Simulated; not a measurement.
Results of a calculation; reference values are marked as such.
Minus the highest occupied eigenvalue as an estimate of the ionisation energy, Bk20+ to Bk39+. The LB94 potential has the -1/r tail that LDA and GGA lack but no energy functional. Code: a radial shooting solver on a logarithmic mesh with Libxc functionals. Model: scalar-relativistic Kohn-Sham, LB94 model potential, spin-polarised, spherical densities, finite nucleus; open shells are filled with parallel spins first (spin-orbit coupling, left out, can overturn this in heavy ions); Fermi nuclear charge, rms radius 5.82 fm (estimated from 0.836 A^(1/3) + 0.57 fm).

species           configuration     HOMO  -e(HOMO) (eV)  <r> (bohr)  IE, NIST (eV)    kind
Bk20+             [Xe] 4f14 5d9  5d down         535.56       0.730            526  theory
Bk21+             [Xe] 4f14 5d8  5d down         566.47       0.723            557  theory
Bk22+             [Xe] 4f14 5d7  5d down         597.87       0.716            590  theory
Bk23+             [Xe] 4f14 5d6  5d down         629.79       0.708            621  theory
Bk24+             [Xe] 4f14 5d5    5d up         664.75       0.704            652  theory
Bk25+             [Xe] 4f14 5d4    5d up         697.36       0.698            700  theory
Bk26+             [Xe] 4f14 5d3    5d up         730.40       0.691            733  theory
Bk27+             [Xe] 4f14 5d2    5d up         763.90       0.685            768  theory
Bk28+             [Xe] 4f14 5d1    5d up         797.89       0.679            800  theory
Bk29+                 [Xe] 4f14       5p         984.00       0.622            960  theory
Bk30+    [Kr] 4d10 4f14 5s2 5p5  5p down         1021.4       0.617           1000  theory
Bk31+    [Kr] 4d10 4f14 5s2 5p4  5p down         1059.3       0.613           1040  theory
Bk32+    [Kr] 4d10 4f14 5s2 5p3    5p up         1098.9       0.610           1080  theory
Bk33+    [Kr] 4d10 4f14 5s2 5p2    5p up         1137.3       0.606           1200  theory
Bk34+    [Kr] 4d10 4f14 5s2 5p1    5p up         1176.2       0.601           1240  theory
Bk35+        [Kr] 4d10 4f14 5s2       5s         1376.4       0.551           1360  theory
Bk36+        [Kr] 4d10 4f14 5s1    5s up         1419.6       0.548           1410  theory
Bk37+            [Kr] 4d10 4f14       4f         1666.0       0.308           1550  theory
Bk38+            [Kr] 4d10 4f13  4f down         1736.1       0.305           1630  theory
Bk39+            [Kr] 4d10 4f12  4f down         1807.1       0.302           1720  theory

Reference values: NIST Atomic Spectra Database (exp. = measured, semi-emp. = semi-empirical, theory = theoretical value adopted there). Open shells are spherical and high-spin; term and fine-structure splittings are not resolved. Spin-orbit splitting is averaged out at the scalar-relativistic level.

Run times: 20 timed runs behind this needed 0.29 to 0.36 s of wall time each (median 0.33 s), on one thread (processor not recorded).
